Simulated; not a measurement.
Values are calculated unless marked as measured or tabulated.
Problem. These are the eigenvalues of the occupied orbitals of an atom or ion with whole-number occupations (eV). Level of theory: scalar-relativistic Kohn-Sham, PBEsol, spin-polarised, spherical densities, finite nucleus; Fermi nuclear charge, rms radius of each element as measured or else 0.836 A^(1/3) + 0.57 fm (a radial shooting solver on a logarithmic mesh with Libxc functionals).

1s: -106961.8
2s: -19754.84
2p: -16603.36
3s: -4931.790
3p: -4048.713
3d: -3240.221
4s: -1230.346
4p: -941.3258
4d: -636.2919
4f: -308.0362
5s: -269.6132
5p: -182.2654
5d: -87.2930
6s: -47.6878
6p: -27.0728
7s: -9.3107

Which element is it, and in what charge state? The configuration may be excited. Open shells, if any, are filled with parallel spins first.

Solution. Z = 89, actinium, charge +1: Ac+ in [Rn] 7s2. The list shows which subshells hold electrons but not how many an open one holds; the 1s level, -3930.8 hartree, gives Z - s = 88.7 by -(Z - s)^2/2, which with screening and relativity narrows Z to a few neighbours, and the depths of the outer levels then fix element, charge and occupations together.

The calculation behind this took 0.42 s of wall time on one thread (processor not recorded).
